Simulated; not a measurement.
# Nudged elastic band run: FGaH2OS

The input (input.yaml):

```yaml
crystal:
  periodic: [false, false, false]
  atoms:
    - { symbol: F, position_ang: [-0.482924, -2.569185, 0.249809] }
    - { symbol: Ga, position_ang: [0.302478, -1.003974, 0.269557] }
    - { symbol: O, position_ang: [-0.911116, 0.3119, 0.059001] }
    - { symbol: S, position_ang: [-0.387172, 1.918707, 0.152888] }
    - { symbol: H, position_ang: [1.828925, -0.843116, 0.449902] }
    - { symbol: H, position_ang: [-0.35019, 2.185677, -1.181168] }
basis:
  gaussian: { orbitals: def2-SVP }
hamiltonian:
  xc: b3lyp
  dispersion: d4
neb:
  order_check: false
  images: 5
  f_tol: 0.05
  max_iterations: 60
  final_atoms:
    - { symbol: F, position_ang: [-0.81475816, -1.74929995, -0.01755394] }
    - { symbol: Ga, position_ang: [0.42799251, -0.5940911, 0.46470878] }
    - { symbol: O, position_ang: [-0.10317426, 1.0545514, -0.76570563] }
    - { symbol: S, position_ang: [-0.46595908, 1.41388036, 0.98648224] }
    - { symbol: H, position_ang: [1.91797762, -1.00185041, 0.52091252] }
    - { symbol: H, position_ang: [-0.96207764, 0.87681869, -1.18885496] }
  initial_path:
    images:
      - { positions_ang: [[-0.482924, -2.569185, 0.249809], [0.302478, -1.003974, 0.269557], [-0.911116, 0.3119, 0.059001], [-0.387172, 1.918707, 0.152888], [1.828925, -0.843116, 0.449902], [-0.35019, 2.185677, -1.181168]] }
      - { positions_ang: [[-0.51892091, -2.48451827, 0.16961863], [0.3318969, -0.97246152, 0.25764975], [-0.79802928, 0.39069072, 0.01220767], [-0.34741812, 2.00703923, 0.11759894], [1.83429307, -0.89970476, 0.52460162], [-0.50182066, 1.9589636, -1.08168762]] }
      - { positions_ang: [[-0.55491782, -2.39985153, 0.08942826], [0.36131581, -0.94094905, 0.24574251], [-0.68494255, 0.46948144, -0.03458566], [-0.30766425, 2.09537145, 0.08230989], [1.83966113, -0.95629351, 0.59930124], [-0.65345132, 1.7322502, -0.98220723]] }
      - { positions_ang: [[-0.59091473, -2.3151848, 0.00923789], [0.39073471, -0.90943657, 0.23383526], [-0.57185583, 0.54827216, -0.08137898], [-0.26791037, 2.18370368, 0.04702083], [1.8450292, -1.01288227, 0.67400086], [-0.80508198, 1.5055368, -0.88272685]] }
      - { positions_ang: [[-0.66552921, -2.12655651, 0.00030728], [0.40315398, -0.80432141, 0.3107931], [-0.41562864, 0.71703191, -0.30948787], [-0.33392661, 1.9270959, 0.36017464], [1.86934534, -1.00920498, 0.62297141], [-0.85741386, 1.2959641, -0.98476956]] }
      - { positions_ang: [[-0.74014369, -1.93792823, -0.00862333], [0.41557325, -0.69920625, 0.38775094], [-0.25940145, 0.88579165, -0.53759675], [-0.39994284, 1.67048813, 0.67332844], [1.89366148, -1.0055277, 0.57194197], [-0.90974575, 1.0863914, -1.08681226]] }
      - { positions_ang: [[-0.81475816, -1.74929995, -0.01755394], [0.42799251, -0.5940911, 0.46470878], [-0.10317426, 1.0545514, -0.76570563], [-0.46595908, 1.41388036, 0.98648224], [1.91797762, -1.00185041, 0.52091252], [-0.96207764, 0.87681869, -1.18885496]] }
```

Launched with:

```bash
$ dft run input.yaml --threads 2 --pin off --max-ram 3072MiB --backend cpu --events-out ev --progress --plain --runs-dir out
```

Output, in part (warnings, iteration lines, the closing report on the highest movable image, with atoms numbered from 0):

```
NEB end point (image 0): max|allowed force component| = 1.876e-2 eV/Å (the criterion of neb.relax_end_points is 1.000e-2)
NEB end point (image 6): max|allowed force component| = 1.369e-2 eV/Å (the criterion of neb.relax_end_points is 1.000e-2)
NEB iter   1: max|band force component| = 2.137e1 eV/Å  barrier→ = 6.4628 eV  barrier← = 6.5906 eV  Δτ_max = 0.1931 Å  (195 SCF iters)
NEB iter   2: max|band force component| = 9.951e0 eV/Å  barrier→ = 3.4557 eV  barrier← = 3.5834 eV  Δτ_max = 0.1945 Å  (176 SCF iters)
NEB iter   3: max|band force component| = 3.502e0 eV/Å  barrier→ = 2.3204 eV  barrier← = 2.4482 eV  Δτ_max = 0.1958 Å  (171 SCF iters)
NEB iter   4: max|band force component| = 1.957e0 eV/Å  barrier→ = 2.1671 eV  barrier← = 2.2949 eV  Δτ_max = 0.1350 Å  (172 SCF iters)
NEB iter   5: max|band force component| = 1.597e0 eV/Å  barrier→ = 1.9491 eV  barrier← = 2.0768 eV  Δτ_max = 0.1913 Å  (159 SCF iters)
NEB iter   6: max|band force component| = 1.417e0 eV/Å  barrier→ = 1.7330 eV  barrier← = 1.8608 eV  Δτ_max = 0.1981 Å  (159 SCF iters)
NEB iter   7: max|band force component| = 1.326e0 eV/Å  barrier→ = 1.7411 eV  barrier← = 1.8689 eV  Δτ_max = 0.2000 Å  (162 SCF iters)
NEB iter   8: max|band force component| = 9.084e-1 eV/Å  barrier→ = 1.5667 eV  barrier← = 1.6945 eV  Δτ_max = 0.2000 Å  (157 SCF iters)
NEB iter   9: max|band force component| = 8.784e-1 eV/Å  barrier→ = 1.5633 eV  barrier← = 1.6910 eV  Δτ_max = 0.2000 Å  (156 SCF iters)
NEB iter  10: max|band force component| = 5.575e-1 eV/Å  barrier→ = 1.5274 eV  barrier← = 1.6551 eV  Δτ_max = 0.2000 Å  (155 SCF iters)
NEB iter  11: max|band force component| = 4.938e-1 eV/Å  barrier→ = 1.3680 eV  barrier← = 1.4958 eV  CI = image 4  Δτ_max = 0.2000 Å  (159 SCF iters)
NEB iter  12: max|band force component| = 2.454e0 eV/Å  barrier→ = 1.8358 eV  barrier← = 1.9636 eV  CI = image 4  Δτ_max = 0.0999 Å  (159 SCF iters)
NEB iter  13: max|band force component| = 1.829e0 eV/Å  barrier→ = 1.8796 eV  barrier← = 2.0074 eV  CI = image 4  Δτ_max = 0.2000 Å  (155 SCF iters)
NEB iter  14: max|band force component| = 7.623e-1 eV/Å  barrier→ = 1.8817 eV  barrier← = 2.0095 eV  CI = image 4  Δτ_max = 0.2000 Å  (160 SCF iters)
NEB iter  15: max|band force component| = 2.344e0 eV/Å  barrier→ = 2.1639 eV  barrier← = 2.2917 eV  CI = image 4  Δτ_max = 0.0993 Å  (166 SCF iters)
NEB iter  16: max|band force component| = 2.775e0 eV/Å  barrier→ = 2.2423 eV  barrier← = 2.3701 eV  CI = image 4  Δτ_max = 0.0987 Å  (158 SCF iters)
NEB iter  17: max|band force component| = 4.126e-1 eV/Å  barrier→ = 2.0272 eV  barrier← = 2.1549 eV  CI = image 4  Δτ_max = 0.1131 Å  (150 SCF iters)
NEB iter  18: max|band force component| = 4.306e-1 eV/Å  barrier→ = 2.0016 eV  barrier← = 2.1294 eV  CI = image 4  Δτ_max = 0.0570 Å  (155 SCF iters)
NEB iter  19: max|band force component| = 2.033e-1 eV/Å  barrier→ = 1.9927 eV  barrier← = 2.1205 eV  CI = image 4  Δτ_max = 0.1092 Å  (155 SCF iters)
NEB iter  20: max|band force component| = 1.918e-1 eV/Å  barrier→ = 1.9740 eV  barrier← = 2.1017 eV  CI = image 4  Δτ_max = 0.1145 Å  (155 SCF iters)
NEB iter  21: max|band force component| = 2.610e-1 eV/Å  barrier→ = 1.9539 eV  barrier← = 2.0816 eV  CI = image 4  Δτ_max = 0.0569 Å  (155 SCF iters)
NEB iter  22: max|band force component| = 2.815e-1 eV/Å  barrier→ = 1.9396 eV  barrier← = 2.0673 eV  CI = image 4  Δτ_max = 0.0568 Å  (157 SCF iters)
NEB iter  23: max|band force component| = 2.852e-1 eV/Å  barrier→ = 1.9238 eV  barrier← = 2.0516 eV  CI = image 4  Δτ_max = 0.1140 Å  (156 SCF iters)
NEB iter  24: max|band force component| = 3.076e-1 eV/Å  barrier→ = 1.8830 eV  barrier← = 2.0108 eV  CI = image 4  Δτ_max = 0.2000 Å  (155 SCF iters)
NEB iter  25: max|band force component| = 3.585e-1 eV/Å  barrier→ = 1.7979 eV  barrier← = 1.9257 eV  CI = image 4  Δτ_max = 0.2000 Å  (155 SCF iters)
NEB iter  26: max|band force component| = 3.794e-1 eV/Å  barrier→ = 1.7130 eV  barrier← = 1.8408 eV  CI = image 4  Δτ_max = 0.2000 Å  (156 SCF iters)
NEB iter  27: max|band force component| = 3.884e-1 eV/Å  barrier→ = 1.6783 eV  barrier← = 1.8061 eV  CI = image 4  Δτ_max = 0.0995 Å  (163 SCF iters)
NEB iter  28: max|band force component| = 1.633e-1 eV/Å  barrier→ = 1.6504 eV  barrier← = 1.7782 eV  CI = image 4  Δτ_max = 0.0504 Å  (156 SCF iters)
NEB iter  29: max|band force component| = 1.031e-1 eV/Å  barrier→ = 1.6431 eV  barrier← = 1.7709 eV  CI = image 4  Δτ_max = 0.0827 Å  (156 SCF iters)
NEB iter  30: max|band force component| = 5.517e-2 eV/Å  barrier→ = 1.6398 eV  barrier← = 1.7675 eV  CI = image 4  Δτ_max = 0.0253 Å  (158 SCF iters)
NEB iter  31: max|band force component| = 2.671e-2 eV/Å  barrier→ = 1.6395 eV  barrier← = 1.7672 eV  CI = image 4  Δτ_max = 0.0000 Å  (290 SCF iters)
Total energy: -67996.93865991 eV, -2498.8414057713 hartree
Atom 0 at    -0.887792    -1.830226     0.030801 Å, force    -0.014302    -0.010228    -0.004765 eV/Å
Atom 1 at     0.414120    -0.671515     0.229035 Å, force     0.027753     0.021321     0.002721 eV/Å
Atom 2 at     0.225231     0.763858    -1.010518 Å, force    -0.002789    -0.015404    -0.000916 eV/Å
Atom 3 at    -0.477379     1.589448     0.562374 Å, force    -0.010531     0.002251    -0.001475 eV/Å
Atom 4 at     1.783159    -0.958673     0.876908 Å, force    -0.008595    -0.001725    -0.004127 eV/Å
Atom 5 at    -1.057337     1.107117    -0.688611 Å, force     0.008464     0.003784     0.008562 eV/Å
Dipole moment:     0.128347     0.172316     0.190169 e Å
```

The run converged. The profile has 2 maxima (images 1, 4) with wells between them (image 2): this band takes more than one step, which may be the mechanism or a detour left from its start path. Neighbouring images differ by up to 1.6 eV, so the band resolves the path poorly. A vibrational analysis at the climbing image gives one clearly imaginary mode, 1513i cm⁻¹: a first-order saddle point. The orbitals stay closed-shell, which can raise the energy where a bond breaks towards radicals; this wasn't checked here.

Final band (atoms are numbered from 1 in the order of the input):

```csv
image,path coordinate (Å),energy (eV),S4–H6 (Å),O3–H6 (Å)
0,0.00,0.00,1.36,2.32
1,1.33,0.07,1.36,2.26
2,2.66,0.01,1.36,2.32
3,3.98,0.05,1.36,2.35
4,5.31,1.64,1.46,1.37
5,5.81,0.37,1.94,0.99
6,6.31,-0.13,2.29,0.97
```

Run time: 5.1 min on 2 threads of Arm Neoverse V1, with other jobs on the host, peak memory 0.19 GiB.
